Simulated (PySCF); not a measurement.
**Spin-orbit coupling and the third ionisation energy along the 6p block**

Two-component X2C-1e calculated with PySCF 2.14: MP2 on generalised Hartree-Fock spinors (GMP2), with spin-orbit coupling off and on (screened by Boettger's factors); no Breit or QED terms. Values in eV; the references (NIST) lie between the lowest levels. Elements whose determinants are no pure J levels are left out.

```json
{"element": "Tl (x2c-TZVPall-2c, [Kr] 4d10 4f14 frozen)", "configurations": "[Xe] 4f14 5d10 6s1 → [Xe] 4f14 5d10", "spin-free": "29.808", "with spin-orbit": "29.836", "shift": "0.028", "reference": "29.852"}
{"element": "Pb (x2c-TZVPall-2c, [Kr] 4d10 4f14 frozen)", "configurations": "[Xe] 4f14 5d10 6s2 → [Xe] 4f14 5d10 6s1", "spin-free": "31.904", "with spin-orbit": "31.937", "shift": "0.033", "reference": "31.937"}
{"element": "Bi (x2c-TZVPall-2c, [Kr] 4d10 4f14 frozen)", "configurations": "[Xe] 4f14 5d10 6s2 6p1 → [Xe] 4f14 5d10 6s2", "spin-free": "23.439", "with spin-orbit": "25.310", "shift": "1.872", "reference": "25.571"}
{"element": "Po (x2c-TZVPall-2c, [Kr] 4d10 4f14 frozen)", "configurations": "[Xe] 4f14 5d10 6s2 6p2 → [Xe] 4f14 5d10 6s2 6p1", "spin-free": "26.128", "with spin-orbit": "27.205", "shift": "1.077", "reference": "27.3 ± 0.7 (s)"}
{"element": "At (x2c-TZVPall-2c, [Kr] 4d10 4f14 frozen)", "configurations": "[Xe] 4f14 5d10 6s2 6p3 → [Xe] 4f14 5d10 6s2 6p2", "spin-free": "28.772", "with spin-orbit": "26.420", "shift": "-2.352", "reference": "26.58 ± 0.05 (s)"}
{"element": "Rn (x2c-TZVPall-2c, [Kr] 4d10 4f14 frozen)", "configurations": "[Xe] 4f14 5d10 6s2 6p4 → [Xe] 4f14 5d10 6s2 6p3", "spin-free": "28.305", "with spin-orbit": "28.345", "shift": "0.040", "reference": "29.4 ± 1 (s)"}
```

The largest shift is at At, -2.352 eV, where spin-orbit coupling lowers the species with fewer electrons by more than the one with more (starting occupations 6p1/2^2 6p3/2^1 and 6p1/2^2).

What remains against the references is mostly the basis and correlation beyond MP2. References marked (s) are semi-empirical, (t) theoretical.
